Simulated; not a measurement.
A made-up structure of C2H3OSi (charge -1), closed shell:

```xyz
7
angstrom
C -0.8557 0.9353 -0.1219
C 0.0229 -0.0692 -0.2112
Si 1.5820 -1.0615 -0.3776
O -0.2167 -1.3892 -0.2674
H 2.8421 -0.9370 -1.0202
H -0.5097 1.9617 -0.0828
H 1.9065 -1.1278 1.1425
```

It is relaxed with PBE-D4/def2-SVPD and then PBE0-D4/def2-TZVPD. Atoms count as bonded within 1.22 times the sum of their covalent radii (H–H: 0.88 Å). The end point is not checked to be a true minimum.

(1) Does its bonding change? (Judge from chemistry; the calculation decides.)

## Answers

(1) By the calculation: Yes. Formed: none; broken: C2–Si3.

Where it ends: The first stage lowers the energy by 2.57 eV in 16 steps. It ends as C₂H₃OSi ([CH][C][O][SiH2]), total charge -1:
C1  (-0.935, 1.188, -0.348)
C2  (-0.233, 0.243, -0.059)
Si3  (2.295, -0.811, 0.226)
O4  (0.453, -0.764, 0.253)
H5  (2.401, -1.342, -1.220)
H6  (-1.527, 2.027, -0.612)
H7  (2.318, -2.229, 0.821)
(Å)

Labels in which every atom is bracketed show which atoms are joined, not bond orders.

For scale, one of the runs: PBE0-D4/def2-TZVPD relaxation, 184 basis functions, launched by `dft run in.yaml --threads 2 --pin off --events-out ev --progress --plain --max-ram 4352MiB`. The run took about 82 s on 2 CPU threads of an Arm Neoverse V1 (shared host).
